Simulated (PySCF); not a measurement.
Atom-mapped SMILES (the numbers label the heavy atoms): `[O:1]=[C:2]1[SiH2:3][CH2:4][CH:5]=[C:6]1[Cl:7]`; H(Xn) means a hydrogen on atom n.

Geometry: PBE0-D3(BJ)/def2-SVP; GIAO shifts from PySCF 2.14.0 with density-fitted response routines, gas phase, non-relativistic, averaged over equivalent atoms.

At wB97X-D/pcSseg-1 (158 basis functions, 21 s wall time on 1 thread of an Arm Neoverse V1, shared host):
| atoms | δ (ppm) |
| --- | --- |
| O1 | 785.7 |
| C2 | 221.3 |
| C5 | 163.9 |
| C6 | 158.2 |
| C4 | 8.2 |
| Si3 | -63.4 |
| Cl7 | 163.4 |
| H(C5) | 7.59 |
| H(Si3) | 4.15 |
| H(C4) | 1.80 |

Chemical shifts δ = σref − σ; 17O (333.19 ppm) against H2O; 13C (184.54 ppm), 29Si (352.93 ppm), 1H (31.38 ppm) vs TMS; 35Cl (939.37 ppm) against HCl, all at this level.

Q: What do these become at PBE0/aug-cc-pVDZ?

A: 
| atoms | δ at PBE0/aug-cc-pVDZ | change |
| --- | --- | --- |
| O1 | 709.6 | -76.1 |
| C2 | 214.3 | -7.0 |
| C5 | 155.0 | -8.9 |
| C6 | 153.3 | -4.9 |
| C4 | 8.9 | +0.7 |
| Si3 | -66.1 | -2.7 |
| Cl7 | 168.9 | +5.5 |
| H(C5) | 7.96 | +0.37 |
| H(Si3) | 4.25 | +0.10 |
| H(C4) | 2.00 | +0.20 |

References, each an isolated molecule treated in the same way: 17O (σ = 335.91 ppm) against H2O; 13C (σ = 195.12 ppm), 29Si (σ = 416.72 ppm), 1H (σ = 31.39 ppm) vs TMS; 35Cl (σ = 967.65 ppm) against HCl.

The largest change is at O1 (carbonyl oxygen). Cost: 214 basis functions, 28 s wall time on 1 thread of an Arm Neoverse V2, shared host. The order of the carbon signals is the same at both levels.

Carbons that carry Cl, above all several Cl atoms, come out too deshielded, partly because spin–orbit coupling is missing. Unscaled 17O shifts of doubly bonded oxygen tend to come out too high, by tens of ppm or more. Experimental scales use liquid or dissolved standards, which lie at an offset from isolated H2O (liquid H2O: subtract about 36 ppm).
